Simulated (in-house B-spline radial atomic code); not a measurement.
Radial electron density of Bh³⁷⁺, [Xe] 4f14 5d2. Method: Dirac-Hartree-Fock, average of configuration, Fermi nucleus of rms radius 5.97332 fm. Calculated with a radial B-spline atomic code at the basis-set limit.

Columns: r (bohr), 4πr²n(r) (electrons per bohr), bar.

```
0.000187     6.65 #
0.000228    8.846 ##
0.000277    11.57 ##
0.000338    15.08 ###
0.000411    19.39 ####
0.000501    24.81 #####
 0.00061    31.44 ######
0.000744    39.62 ########
0.000906    49.39 ##########
  0.0011    60.81 #############
 0.00134    74.35 ###############
 0.00164    90.16 ###################
 0.00199    106.9 ######################
 0.00243    125.2 ##########################
 0.00296    143.4 ##############################
  0.0036    160.2 #################################
 0.00439    174.1 ####################################
 0.00534    182.9 ######################################
 0.00651    185.4 ######################################
 0.00793    181.2 #####################################
 0.00966    172.1 ###################################
  0.0118      162 #################################
  0.0143    157.2 ################################
  0.0175    162.8 #################################
  0.0213    179.5 #####################################
  0.0259    200.6 #########################################
  0.0315    213.9 ############################################
  0.0384      209 ###########################################
  0.0468    189.3 #######################################
   0.057    174.9 ####################################
  0.0694    184.1 ######################################
  0.0846      208 ###########################################
   0.103    211.7 ############################################
   0.125    180.2 #####################################
   0.153    144.7 ##############################
   0.186    145.5 ##############################
   0.227    160.3 #################################
   0.276    141.4 #############################
   0.336    93.88 ###################
    0.41     57.2 ############
   0.499    39.62 ########
   0.608    23.87 #####
    0.74    9.211 ##
   0.902    1.922 
     1.1   0.1931 
    1.34 0.008422 
    1.63 0.0001381 
    1.99 6.016e-07
```

On this grid the curve has 4 maxima, near 0.00651, 0.0315, 0.103, 0.227 bohr.

The 5p3/2 radial function P(r) = rR(r), positive near the nucleus, with its small component Q(r) (sign convention: Q ≈ (P' + κP/r)/2c):

| r (bohr) | P | Q |
| --- | --- | --- |
| 0.000501 | 0.001864 | -0.0003793 |
| 0.000744 | 0.003808 | -0.0007766 |
| 0.0011 | 0.007671 | -0.001567 |
| 0.00164 | 0.01553 | -0.003181 |
| 0.00243 | 0.03066 | -0.006304 |
| 0.0036 | 0.0592 | -0.01225 |
| 0.00534 | 0.1109 | -0.02318 |
| 0.00793 | 0.1979 | -0.04213 |
| 0.0118 | 0.3275 | -0.072 |
| 0.0175 | 0.4751 | -0.1111 |
| 0.0259 | 0.5498 | -0.1469 |
| 0.0384 | 0.3764 | -0.1494 |
| 0.057 | -0.1627 | -0.08403 |
| 0.0846 | -0.7135 | 0.03234 |
| 0.125 | -0.3961 | 0.09142 |
| 0.186 | 0.7833 | 0.01762 |
| 0.276 | 0.721 | -0.06106 |
| 0.41 | -1.096 | -0.01813 |
| 0.608 | -1.567 | 0.03017 |
| 0.902 | -0.4778 | 0.01333 |
| 1.34 | -0.02819 | 0.0008968 |

Run time: a run of the calculation behind this took 1.2 s (wall time) on one thread (processor not recorded).
